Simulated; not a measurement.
A nudged elastic band was laid between two geometries of BH4N + CH4O (12 atoms, charge 0, multiplicity 1).

All numbers below come from RHF/6-31G* in the program.

* movable images: 5
* climbing image: yes
* spring: 5.0 eV/Å²
* optimiser: quadratic models (default)
* start path: through a guess of the saddle point
* force threshold: 0.03 eV/Å
* iteration limit: 60
* end points: relaxed

First end point:

```xyz
12
Properties=species:S:1:pos:R:3
B 0.190 -1.139 0.399
N 0.359 -0.380 1.556
H -0.333 -0.312 2.270
H 1.227 0.037 1.811
H 1.093 -1.231 -0.374
H -0.859 -1.666 0.196
O -0.654 2.695 1.270
C -1.681 3.124 0.424
H -1.376 3.128 -0.620
H -2.574 2.509 0.520
H -1.933 4.136 0.708
H -0.398 1.813 1.037
```

Last end point:

```xyz
12
Properties=species:S:1:pos:R:3
B -0.083 0.499 0.140
N 0.156 0.112 1.836
H -0.664 0.290 2.387
H 0.411 -0.852 1.957
H 0.971 0.150 -0.332
H -1.037 -0.193 -0.146
O -0.279 1.899 0.112
C -1.560 2.414 0.235
H -2.250 1.963 -0.475
H -1.975 2.265 1.236
H -1.527 3.483 0.053
H 0.899 0.685 2.192
```

(1) Which bonds break or form, and what moves?

(2) What energy profile does the band end with?

(3) What is the geometry of the highest image?

## Answers

(1) Bonds broken: O7–H12. Bonds formed: B1–O7, N2–H12. BH4N + CH4O becomes CH8BNO.

(2) It converged. The highest image is number 4 of 0 to 6, 113.5 kJ/mol above the first end and 146.8 kJ/mol above the last; the last end lies 33.3 kJ/mol below the first. Neighbouring images differ by up to 1.5 eV, so the band resolves the path poorly. A vibrational analysis at the climbing image gives one clearly imaginary mode, 1840i cm⁻¹: a first-order saddle point. The orbitals stay closed-shell, which can raise the energy where a bond breaks towards radicals; this wasn't checked here.

| image | path coordinate (Å) | energy (kJ/mol) | O7–H12 (Å) | B1–O7 (Å) | N2–H12 (Å) |
| --- | --- | --- | --- | --- | --- |
| 0 | 0.00 | 0.0 | 0.95 | 4.02 | 2.38 |
| 1 | 1.06 | 0.6 | 0.95 | 3.84 | 2.38 |
| 2 | 2.12 | 5.2 | 0.95 | 3.34 | 2.35 |
| 3 | 3.18 | 18.7 | 0.95 | 2.44 | 2.27 |
| 4 | 4.24 | 113.5 | 1.18 | 1.60 | 1.32 |
| 5 | 5.52 | -28.2 | 2.40 | 1.42 | 1.00 |
| 6 | 6.80 | -33.3 | 2.68 | 1.41 | 1.00 |

(3) 
```xyz
12
Properties=species:S:1:pos:R:3:forces:R:3
B -0.249 0.134 0.368 0.00 0.00 0.00
N 0.255 0.113 1.866 0.00 0.00 0.00
H -0.336 -0.328 2.542 0.00 0.00 0.00
H 1.205 -0.162 2.023 0.00 0.00 0.00
H 0.566 -0.228 -0.431 0.00 0.00 0.00
H -1.367 -0.290 0.246 0.00 0.00 0.00
O -0.279 1.730 0.438 0.00 0.00 0.00
C -1.461 2.450 0.208 0.00 0.00 0.00
H -1.733 2.362 -0.836 0.00 0.00 0.00
H -2.279 2.075 0.815 0.00 0.00 0.00
H -1.288 3.493 0.441 0.00 0.00 0.00
H 0.027 1.366 1.515 0.00 0.00 0.00
```

Run time: 2.3 min on 1 thread of Arm Neoverse V2, with other jobs on the host, peak memory 0.16 GiB.
